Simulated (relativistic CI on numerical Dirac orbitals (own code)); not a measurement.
## Level scheme of Lr41+

Method of calculation: Dirac-Coulomb-Breit CI, KLI orbitals optimised for each configuration, model QED (radiative potential, 1s self-energy scaled to tabulated hydrogen-like ionisation energies), unscaled Slater integrals (own radial code, finite nucleus).

CI space (outside the closed core [Kr]): 4d10 4f14 5s2, 4d10 4f14 5s 5p, 4d10 4f14 5s 5d, 4d10 4f14 5s 5f, 4d10 4f14 5p 5d, 4d10 4f14 5s 5g, 4d10 4f13 5s2 5p, 4d10 4f13 5s2 5d, 4d10 4f14 5s 6s, 4d10 4f14 5p 5g, 4d10 4f14 5d 5f, 4d10 4f14 5s 6p, 4d10 4f13 5s2 5f, 4d10 4f14 5s 6d, 4d9 4f14 5s2 5p, 4d10 4f13 5s2 6s, 4d10 4f14 5s 6f, 4d10 4f14 5p2, 4d10 4f13 5p3, 4d10 4f13 5p2 5d, 4d10 4f14 5d2, 4d10 4f13 5p 5d2, 4d10 4f13 5d3, 4d10 4f14 5f2, 4d10 4f13 5p 5f2, 4d10 4f13 5d 5f2, 4d10 4f14 5p 5f, 4d10 4f13 5p2 5f, 4d10 4f13 5p 5d 5f, 4d10 4f14 5g2, 4d10 4f13 5p 5g2, 4d10 4f13 5d 5g2, 4d10 4f14 5d 5g, 4d10 4f13 5p 5d 5g, 4d10 4f13 5d2 5g. Double excitations out of closed p, d and f shells are left out; levels of such configurations are missing from the list, as are those of other unlisted configurations, and high levels can miss mixing partners. These lack a partner that the ground configuration has and come out too high: 4d9 4f14 5s2 5p, 4d10 4f13 5s2 6s, 4d10 4f13 5s2 5f.

| No. | Configuration | Term | J | E (Ry) | % | Lifetime (s) | jj configuration (%) |
| --- | --- | --- | --- | --- | --- | --- | --- |
| 1 | 4d10 4f14 5s2 | 1S | 0 | 0.0000 | 100 |  | closed (100) |
| 2 | 4d10 4f14 5s 5p | 3P° | 0 | 6.0570 | 100 |  | 5s 5p1/2 (100) |
| 3 | 4d10 4f14 5s 5p | 3P° | 1 | 6.5403 | 72 | 3.30e-11 | 5s 5p1/2 (100) |
| 4 | 4d10 4f14 5p2 | 3P | 0 | 13.6462 | 68 | 6.16e-12 | 5p1/2^2 (99) |
| 5 | 4d10 4f14 5s 5p | 3P° | 2 | 17.6099 | 100 | 4.53e-08 | 5s 5p3/2 (100) |
| 6 | 4d10 4f14 5s 5p | 1P° | 1 | 18.5394 | 72 | 5.12e-13 | 5s 5p3/2 (99) |
| 7 | 4d10 4f14 5p2 | 3P | 1 | 24.7343 | 100 | 6.71e-13 | 5p1/2 5p3/2 (100) |
| 8 | 4d10 4f14 5p2 | 1D | 2 | 24.8391 | 64 | 1.04e-12 | 5p1/2 5p3/2 (97) |
| 9 | 4d10 4f13 5s2 5p | 3D | 3 | 26.9649 | 56 | 1.13e-08 | 4f7/2^7 5p1/2 (100) |
| 10 | 4d10 4f13 5s2 5p | 3G | 4 | 27.0086 | 42 | 3.88e-03 | 4f7/2^7 5p1/2 (100) |
| 11 | 4d10 4f14 5s 5d | 3D | 1 | 28.3073 | 100 | 3.92e-13 | 5s 5d3/2 (100) |
| 12 | 4d10 4f14 5s 5d | 3D | 2 | 28.5089 | 66 | 3.89e-13 | 5s 5d3/2 (87) |
| 13 | 4d10 4f13 5s2 5p | 3G | 3 | 28.6431 | 75 | 9.16e-08 | 4f5/2^5 4f7/2^8 5p1/2 (100) |
| 14 | 4d10 4f13 5s2 5p | 3F | 2 | 28.7932 | 39 | 3.71e-12 | 4f5/2^5 4f7/2^8 5p1/2 (90) |
| 15 | 4d10 4f14 5s 5d | 3D | 3 | 30.3743 | 100 | 1.48e-12 | 5s 5d5/2 (100) |
| 16 | 4d10 4f14 5s 5d | 1D | 2 | 30.8001 | 71 | 1.30e-12 | 5s 5d5/2 (95) |
| 17 | 4d10 4f14 5p 5d | 3F° | 2 | 34.7667 | 75 | 9.18e-12 | 5p1/2 5d3/2 (100) |
| 18 | 4d10 4f14 5p 5d | 3D° | 1 | 35.6925 | 52 | 3.03e-13 | 5p1/2 5d3/2 (100) |
| 19 | 4d10 4f14 5p2 | 3P | 2 | 36.3845 | 64 | 3.48e-13 | 5p3/2^2 (99) |
| 20 | 4d10 4f14 5p2 | 1S | 0 | 36.8607 | 68 | 3.83e-13 | 5p3/2^2 (100) |
| 21 | 4d10 4f14 5p 5d | 3P° | 2 | 37.3360 | 48 | 1.39e-12 | 5p1/2 5d5/2 (100) |
| 22 | 4d10 4f14 5p 5d | 3F° | 3 | 37.3639 | 50 | 1.82e-12 | 5p1/2 5d5/2 (98) |
| 23 | 4d10 4f13 5s2 5p | 3G | 5 | 38.5058 | 100 | 4.41e-08 | 4f7/2^7 5p3/2 (100) |
| 24 | 4d10 4f13 5s2 5p | 1D | 2 | 38.5584 | 54 | 1.87e-09 | 4f7/2^7 5p3/2 (99) |
| 25 | 4d10 4f13 5s2 5p | 1F | 3 | 38.6677 | 43 | 9.20e-09 | 4f7/2^7 5p3/2 (100) |
| 26 | 4d10 4f13 5s2 5p | 3F | 4 | 38.7896 | 71 | 4.22e-08 | 4f7/2^7 5p3/2 (100) |
| 27 | 4d10 4f13 5s2 5p | 3D | 1 | 40.0785 | 100 | 3.03e-09 | 4f5/2^5 4f7/2^8 5p3/2 (100) |
| 28 | 4d10 4f13 5s2 5p | 3G | 4 | 40.2506 | 53 | 4.35e-08 | 4f5/2^5 4f7/2^8 5p3/2 (100) |
| 29 | 4d10 4f13 5s2 5p | 3F | 2 | 40.3529 | 54 | 4.75e-09 | 4f5/2^5 4f7/2^8 5p3/2 (99) |
| 30 | 4d10 4f13 5s2 5p | 3F | 3 | 40.4507 | 49 | 3.56e-08 | 4f5/2^5 4f7/2^8 5p3/2 (100) |
| 31 | 4d10 4f14 5s 5f | 3F° | 3 | 43.1912 | 67 | 1.12e-12 | 5s 5f5/2 (96) |
| 32 | 4d10 4f14 5s 5f | 3F° | 2 | 43.2089 | 99 | 8.30e-13 | 5s 5f5/2 (99) |
| 33 | 4d10 4f14 5s 5f | 3F° | 4 | 43.7085 | 99 | 1.34e-12 | 5s 5f7/2 (99) |
| 34 | 4d10 4f14 5s 5f | 1F° | 3 | 43.9274 | 64 | 1.10e-12 | 5s 5f7/2 (96) |
| 35 | 4d10 4f14 5p 5d | 3D° | 2 | 46.6330 | 50 | 2.65e-13 | 5p3/2 5d3/2 (98) |
| 36 | 4d10 4f14 5p 5d | 3P° | 0 | 46.7880 | 100 | 2.76e-13 | 5p3/2 5d3/2 (100) |
| 37 | 4d10 4f14 5p 5d | 3P° | 1 | 46.8786 | 60 | 2.69e-13 | 5p3/2 5d3/2 (99) |
| 38 | 4d10 4f14 5p 5d | 3F° | 3 | 47.0073 | 46 | 2.49e-13 | 5p3/2 5d3/2 (91) |
| 39 | 4d10 4f14 5p 5d | 3F° | 4 | 48.2991 | 99 | 6.60e-13 | 5p3/2 5d5/2 (99) |
| 40 | 4d10 4f14 5p 5d | 3P° | 2 | 48.6453 | 46 | 5.44e-13 | 5p3/2 5d5/2 (99) |
| 41 | 4d10 4f13 5s2 5d | 3P° | 2 | 49.0832 | 63 | 4.41e-13 | 4f7/2^7 5d3/2 (98) |
| 42 | 4d10 4f13 5s2 5d | 3H° | 5 | 49.2846 | 50 | 3.89e-13 | 4f7/2^7 5d3/2 (99) |
| 43 | 4d10 4f14 5p 5d | 3D° | 3 | 49.3498 | 57 | 3.73e-13 | 5p3/2 5d5/2 (94) |
| 44 | 4d10 4f13 5s2 5d | 3F° | 3 | 49.3994 | 42 | 4.04e-13 | 4f7/2^7 5d3/2 (99) |
| 45 | 4d10 4f14 5p 5d | 1P° | 1 | 49.4711 | 65 | 4.80e-13 | 5p3/2 5d5/2 (99) |

Energies count from the lowest computed level; ° marks odd parity; lifetimes are radiative, by E1, M1, E2, M2, E3 decay to levels of this space only; some are left blank where a channel outside the calculation adds to the decay or the decay crosses a small, uncertain gap. Filled j subshells are mostly left out of the jj labels.

The mean weight of the leading LS term, summed over parents, in these 45 levels is 69 %, and that of the leading jj configuration (from the same eigenvectors) 98 %, so jj coupling describes them better and the LS labels are nominal.

At this charge energies of transitions that change n are usually good to better than 1 %, and those within a shell (Δn = 0) to a few per cent.

LS names give the leading component of a level, which can be under half, so a name can repeat, a term be missing and a line seem to break the LS rules.

Run time: the run behind this took 13 s of wall time on one thread of Intel Xeon Platinum 8559C (Emerald Rapids). The host was shared with other jobs, which can slow a run.
